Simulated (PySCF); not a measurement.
Compound: C₅H₈NO (charge -1).
Z-matrix (Å and degrees, GFN2-xTB geometry), rows numbered from 1:
```
C 
C   1  1.5136
C   2  1.4187  1  118.27
N   3  1.2906  2  130.19  1    -8.35
C   2  1.5199  1  116.87  3   154.92
C   5  1.4954  2   69.73  1   102.31
O   6  1.2573  2  124.36  5  -114.52
H   1  1.0973  2  111.20  3   -62.68
H   1  1.0897  2  110.75  3   177.42
H   1  1.0927  2  111.17  3    57.57
H   3  1.0891  2  115.43  1   174.40
H   4  1.0235  3  111.95  2     1.89
H   5  1.0863  2  115.97  6  -113.57
H   5  1.0840  2  115.36  6   110.64
H   6  1.1191  2  102.84  5   107.89
```

The geometry is computed with GFN2-xTB (gas phase).

Take the most abundant isotopes and a rigid rotor. The values belong to one conformer with, in the numbering `[H]/[N:4]=[CH:3]\[C@:2]1([CH3:1])[CH2:5][C@@H:6]1[O-:7]`, C1–C2–C3–N4 -8°.

(1) What are A, B and C (GHz)?

(2) Classify the top.

(3) Is it planar, by Δ = Ic − Ia − Ib?

(4) Give the coordinates in the principal-axis frame, origin at the centre of mass.

## Answers

(1) Ia = 127.05, Ib = 236.17, Ic = 296.46 u·Å²; 505379 MHz·u·Å²/I gives 3978, 2140 and 1705 MHz, that is A = 3.9778, B = 2.1399, C = 1.7047 GHz.

(2) An asymmetric top. Ray's parameter κ = (2B − A − C)/(A − C) = -0.617; −1 is the prolate and +1 the oblate limit.

(3) Not planar: Δ = Ic − Ia − Ib = -66.77 u·Å². For a rigid frame Δ = −2 Σ m c², so Σ m c² = 33.38 u·Å² lies off the ab plane: 10.40 from hydrogen and 22.99 from heavier atoms. The atom farthest from that plane is 1.89 Å away.

(4) The sense of each axis is arbitrary; atoms in the order of the calculation.
| atom | mass (u) | a (Å) | b (Å) | c (Å) |
| --- | --- | --- | --- | --- |
| C1 | 12.000 | 0.830 | 1.605 | -0.551 |
| C2 | 12.000 | 0.225 | 0.398 | 0.133 |
| C3 | 12.000 | 1.051 | -0.734 | 0.354 |
| N4 | 14.003 | 2.247 | -0.986 | -0.062 |
| C5 | 12.000 | -0.972 | 0.648 | 1.036 |
| C6 | 12.000 | -1.421 | 0.089 | -0.276 |
| O7 | 15.995 | -1.897 | -1.056 | -0.486 |
| H8 | 1.008 | 1.644 | 2.034 | 0.048 |
| H9 | 1.008 | 0.079 | 2.381 | -0.699 |
| H10 | 1.008 | 1.236 | 1.341 | -1.530 |
| H11 | 1.008 | 0.599 | -1.538 | 0.933 |
| H12 | 1.008 | 2.631 | -0.213 | -0.612 |
| H13 | 1.008 | -1.183 | 1.688 | 1.270 |
| H14 | 1.008 | -1.051 | -0.009 | 1.895 |
| H15 | 1.008 | -1.649 | 0.896 | -1.018 |

No frequency check. Zero-point vibration and centrifugal distortion are left out.

Run time: the B3LYP/pcJ-1 indirect spin-spin coupling run behind this (15 atoms in its input) took 49 s of wall time on one thread (processor not recorded).
